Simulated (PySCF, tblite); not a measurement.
Isomers of C3H8N2OSi2. All values are computed: GFN2-xTB (tblite) harmonic vibrations without scaling, gas phase. Against measured fundamentals such values can be off by several per cent, at times by over 20. Modes of hydrogen on silicon can be 10 to 20 % off. One conformer each.

Electronic energies: PBE0/pcSseg-1 single points on the GFN2-xTB geometries (PySCF, gas phase).

| SMILES | electronic energy, lowest = 0 (kJ/mol) |
| --- | --- |
| [H]/N=C\CO[Si@@H]([SiH3])C#N | 58.1 |
| C=NC[SiH2][Si@H](O)C#N | 0.0 |
| C=NCO[Si@H]([SiH3])C#N | 69.3 |
| C=N[SiH2][Si@@H](C#N)OC | 37.9 |

How do GFN2-xTB zero-point energies change the relative energies?

| SMILES | ZPE (kJ/mol) | of it from modes above 1550 cm⁻¹ | electronic (kJ/mol) | with ZPE, lowest = 0 (kJ/mol) | lowest mode (cm⁻¹) | rings |
| --- | --- | --- | --- | --- | --- | --- |
| C=NC[SiH2][Si@H](O)C#N | 273.2 | 154.7 | 0.0 | 0.0 | 20 | 0 |
| C=N[SiH2][Si@@H](C#N)OC | 273.2 | 151.9 | 37.9 | 37.9 | 22 | 0 |
| [H]/N=C\CO[Si@@H]([SiH3])C#N | 269.8 | 150.1 | 58.1 | 54.6 | 19 | 0 |
| C=NCO[Si@H]([SiH3])C#N | 268.5 | 147.6 | 69.3 | 64.6 | 21 | 0 |

The zero-point energies span 4.7 kJ/mol, from `C=NCO[Si@H]([SiH3])C#N` to `C=N[SiH2][Si@@H](C#N)OC`. The order is unchanged.

And how do the electronic energies of GFN2-xTB itself compare?

`C=NC[SiH2][Si@H](O)C#N` 47.0; `C=N[SiH2][Si@@H](C#N)OC` 0.0; `[H]/N=C\CO[Si@@H]([SiH3])C#N` 53.5; `C=NCO[Si@H]([SiH3])C#N` 37.6 kJ/mol, lowest = 0. Against the energies above, taken from the same isomer `C=NC[SiH2][Si@H](O)C#N`, the largest difference is 84.9 kJ/mol.

Wall times with 16 atoms in the input: PBE0/pcSseg-1 NMR shielding in PySCF (4 runs), 23 to 70 s each. They ran on one thread of various Arm Neoverse processors. Each time covers all that its run computed. The hosts were shared with other jobs, which can slow a run.
